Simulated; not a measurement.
C2H4BO, SMILES `C[B-]C=O` (charge -1, multiplicity 3).

Z-matrix (Å, degrees):
```
B
C 1 1.5065
O 2 1.2615 1 132.48
H 2 1.1379 3 115.56 1 -180.00
C 1 1.5840 2 127.16 4 0.01
H 5 1.0973 1 112.79 2 -120.14
H 5 1.0973 6 105.88 1 123.80
H 5 1.1058 6 106.97 7 113.84
```
Charge -1, spin multiplicity 3.

Task: Give the CASSCF energy and the corrected energy for frozen-core SC-NEVPT2@CASSCF(2e,2o)/aug-cc-pVTZ // B3LYP-D3(BJ)/def2-TZVPD.

Result: 
CASSCF energy: -177.5973 Ha
corrected energy: -178.2717 Ha
